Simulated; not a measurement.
# Computed against measured: atomisation enthalpy at 298 K

8 molecules with halogens; the atomisation enthalpy at 298 K in kJ/mol, computed less measured. Shapes, held fixed at every level: PBE0-D4/def2-TZVP. Flexible molecules stand in one conformer, not always the lowest. Thermal terms are harmonic and unscaled (PBE0-D4/def2-TZVP); the spin-orbit lowering of the free atoms is taken from their spectra. Programs: an electronic-structure code. Measured values: Active Thermochemical Tables, CRC Handbook of Chemistry and Physics, NIST-JANAF tables.

Levels: A = PBE0-D4/def2-TZVPP; B = MP2/def2-SVP; C = CCSD(T)/def2-TZVPP.

```csv
molecule,from tabulated heats,A,B,C
AlClF2 (SMILES [F][Al]([F])[Cl]),1609,-43,-32,-47
SiF4 (silicon tetrafluoride),2382,-81,-128,-80
C2H3Br (vinyl bromide),2126,+16,-84,-57
C2HF3 (trifluoroethylene),2378,+38,-22,-71
C2H3IO (acetyl iodide),2570,+19,-83,-81
C2H5F (SMILES CCF),2876,+4,-110,-68
C4H9Br (1-bromobutane),5048,+32,-188,-115
C4H9Cl (SMILES CC(C)(C)Cl),5133,+29,-187,-121
```

Which level does best on this set, which worst, and which err to one side?


```csv
level,kind,mean error,mean absolute error,worst case
PBE0-D4/def2-TZVPP,global hybrid,+1.8,32.8,SiF4
MP2/def2-SVP,perturbation theory,-104.2,104.2,C4H9Br
CCSD(T)/def2-TZVPP,coupled cluster or CI,-80.0,80.0,C4H9Cl
```

On this set PBE0-D4/def2-TZVPP has the smallest mean absolute error and MP2/def2-SVP the largest. PBE0-D4/def2-TZVPP is too high in 6 of 8; MP2/def2-SVP is too low in 8 of 8; CCSD(T)/def2-TZVPP is too low in 8 of 8. The heats of AlClF2 (SMILES [F][Al]([F])[Cl]), C2H3IO (acetyl iodide), C4H9Br (1-bromobutane), C4H9Cl (2-chloro-2-methylpropane) come from older tables and can be uncertain by 10 kJ/mol or more. The molecules' own spin-orbit lowering is left out, so errors for iodides read a little too negative. Heats of the atoms come from ATcT where it has them. The levels differ in basis as well as in method. The tabulated value of C2HF3 is in doubt (older tables, estimates, or at odds with other calculations) and kept here. Over the 7 molecules whose values aren't doubted the mean absolute errors are A 32.0; B 116.0; C 81.3. For CCSD(T)/def2-TZVPP the error tends to grow with the atomisation enthalpy. Correlated wave functions converge slowly with the basis. For atoms past krypton def2 sets carry core potentials with scalar relativity. Relativity is left out for Br. Outer-core shells of Br, I are correlated, in sets that cover them unevenly. The set is small.

Time and hardware: 32 timed runs behind this (inputs of 4 to 14 atoms) needed 0.45 s to 2.6 min of wall time each (median 4.6 s), on 2 to 4 threads of various AMD EPYC, Arm Neoverse and Intel Xeon processors (where recorded), plus one NVIDIA H100 GPU for 4 of the runs. Of these: PBE0-D4/def2-TZVPP single point (8 runs), 0.9 to 4.6 s each on 2 to 4 threads, plus one NVIDIA H100 GPU for one of the runs; PBE0-D4/def2-TZVP vibrational analysis (8 runs), 12 s to 2.4 min each on 2 to 4 threads, plus one NVIDIA H100 GPU for one of the runs. Launch command of the longest: `dft run in.yaml --threads 4 --pin off --events-out ev --progress --plain --max-ram 10444MiB`. The times give a sense of scale, and aren't a controlled comparison. Some hosts and some GPUs were shared with other jobs. The program was a development build.
